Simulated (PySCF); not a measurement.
Si(H)(Cl)(OH)(NH2) (ClH₄NOSi), SMILES N[SiH](O)Cl. Heavy atoms are numbered as in [SiH:1]([NH2:2])([OH:3])[Cl:4]. Hydrogens are named by the atom that carries them.

Geometry: PBE0-D3(BJ)/def2-SVP. One conformer was computed; it need not be the lowest.

Method: B3LYP/def2-TZVP (PySCF).

ESP charges are fitted to the potential on shells at 1.4 to 2.0 van der Waals radii. Atomic charges (e), one atom of each kind:

```csv
atom,Löwdin,meta-Löwdin,Mulliken,IAO,ESP fit
Si1 (SiH),-0.26,1.13,0.67,1.28,0.61
N2 (NH2),-0.24,-0.73,-0.59,-0.86,-0.87
O3 (OH),-0.12,-0.75,-0.51,-0.80,-0.56
Cl4,0.16,-0.36,-0.29,-0.38,-0.25
H on Si1,-0.05,-0.13,-0.06,-0.17,-0.07
H on N2,0.16,0.25,0.23,0.28,0.36
H on O3,0.18,0.36,0.32,0.38,0.39
```

Q: Give the Mayer and Wiberg (Löwdin basis) orders of the bonds. (The exact figures need the calculation; the answer reports its results.)

A: 
```csv
bond,Mayer,Wiberg
Si1–N2,1.19,1.60
Si1–O3,1.20,1.69
Si1–Cl4,1.09,1.74
```
